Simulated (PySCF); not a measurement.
Constitutional and geometric isomers with formula CH8Si3. Isolated molecules, 0 K electronic values unless said otherwise. One relaxed conformer stands for each flexible species; it need not be the lowest. Strings in code marks are SMILES.

Quantity: electronic energy of isomers of CH8Si3 relative to `C1[SiH2][SiH2][SiH2]1`, in eV.

Case: `C[SiH]1[SiH2][SiH2]1`. Geometry of `C[SiH]1[SiH2][SiH2]1` (neutral, multiplicity 1, Å):

```xyz
12

C      2.0608     0.0207     0.2036
Si     0.4100    -0.0175    -0.6828
Si    -1.4317    -1.1740     0.1490
Si    -1.4482     1.1603     0.0794
H      1.9081     0.0521     1.2836
H      2.6444    -0.8705    -0.0362
H      2.6319     0.9039    -0.0895
H      0.5187    -0.0608    -2.1655
H     -2.2879    -1.9714    -0.7646
H     -1.3327    -1.7725     1.5053
H     -1.3584     1.8398     1.3976
H     -2.3151     1.8898    -0.8798
```

### Question
Predict the electronic energy of isomers of CH8Si3 relative to `C1[SiH2][SiH2][SiH2]1` from ωB97X-D3(BJ)/def2-TZVP // PBE0-D3(BJ)/def2-TZVP (PySCF).

### Answer
0.63 eV.
